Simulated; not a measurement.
Neutral copernicium inside a hard spherical wall (all orbitals vanish at R), configuration held at [Rn] 5f14 6d10 7s2 and not refilled when levels cross. Method: scalar-relativistic Kohn-Sham, r2SCAN, spin-polarised, spherical densities, finite nucleus; meta-GGA in the generalised Kohn-Sham scheme; Fermi nuclear charge, rms radius 6.07 fm (estimated from 0.836 A^(1/3) + 0.57 fm); computed with a radial shooting solver on a logarithmic mesh with Libxc functionals. Eigenvalues in eV for spin up, with the zero of energy where the potential of the charges vanishes at infinity; a dash marks a level that is unbound or too diffuse for the functional's potential to be trusted. A positive occupied level is held by the wall or, in an anion where self-interaction has pushed it up, behind a barrier. The pressure on the wall is -dE/dV.

[
 {"R (bohr)": "free", "E (hartree)": "-46915.1857", "kinetic (hartree)": "62086.928", "e(5f)": "-73.625", "e(6p)": "-62.590", "e(7s)": "-9.613", "e(6d)": "-8.407", "e(7p, empty)": "-", "e(7d, empty)": "-", "pressure (GPa)": "0"},
 {"R (bohr)": "20", "E (hartree)": "-46915.1857", "kinetic (hartree)": "62086.928", "e(5f)": "-73.625", "e(6p)": "-62.590", "e(7s)": "-9.613", "e(6d)": "-8.407", "e(7p, empty)": "-", "e(7d, empty)": "-", "pressure (GPa)": "< 0.0001"},
 {"R (bohr)": "15", "E (hartree)": "-46915.1857", "kinetic (hartree)": "62086.928", "e(5f)": "-73.625", "e(6p)": "-62.590", "e(7s)": "-9.613", "e(6d)": "-8.407", "e(7p, empty)": "-", "e(7d, empty)": "-", "pressure (GPa)": "< 0.0001"},
 {"R (bohr)": "12", "E (hartree)": "-46915.1857", "kinetic (hartree)": "62086.928", "e(5f)": "-73.625", "e(6p)": "-62.590", "e(7s)": "-9.613", "e(6d)": "-8.407", "e(7p, empty)": "-0.335", "e(7d, empty)": "2.681", "pressure (GPa)": "< 0.0001"},
 {"R (bohr)": "8", "E (hartree)": "-46915.1853", "kinetic (hartree)": "62086.934", "e(5f)": "-73.599", "e(6p)": "-62.564", "e(7s)": "-9.592", "e(6d)": "-8.384", "e(7p, empty)": "0.071", "e(7d, empty)": "5.785", "pressure (GPa)": "0.0248"},
 {"R (bohr)": "5", "E (hartree)": "-46915.1246", "kinetic (hartree)": "62087.442", "e(5f)": "-72.160", "e(6p)": "-61.194", "e(7s)": "-8.323", "e(6d)": "-7.159", "e(7p, empty)": "3.889", "e(7d, empty)": "17.463", "pressure (GPa)": "9.68"},
 {"R (bohr)": "4", "E (hartree)": "-46914.8408", "kinetic (hartree)": "62089.239", "e(5f)": "-68.475", "e(6p)": "-57.818", "e(7s)": "-4.673", "e(6d)": "-4.063", "e(7p, empty)": "11.167", "e(7d, empty)": "32.366", "pressure (GPa)": "89.3"},
 {"R (bohr)": "3.5", "E (hartree)": "-46914.3308", "kinetic (hartree)": "62092.023", "e(5f)": "-64.027", "e(6p)": "-53.891", "e(7s)": "0.319", "e(6d)": "-0.241", "e(7p, empty)": "20.033", "e(7d, empty)": "47.853", "pressure (GPa)": "302"},
 {"R (bohr)": "2.5", "E (hartree)": "-46908.8322", "kinetic (hartree)": "62117.617", "e(5f)": "-39.324", "e(6p)": "-33.066", "e(7s)": "37.626", "e(6d)": "23.752", "e(7p, empty)": "78.620", "e(7d, empty)": "132.01", "pressure (GPa)": "5230"}
]

Cost: 9 timed runs behind this took 0.33 to 0.36 s of wall time each (median 0.34 s), on one thread (processor not recorded).
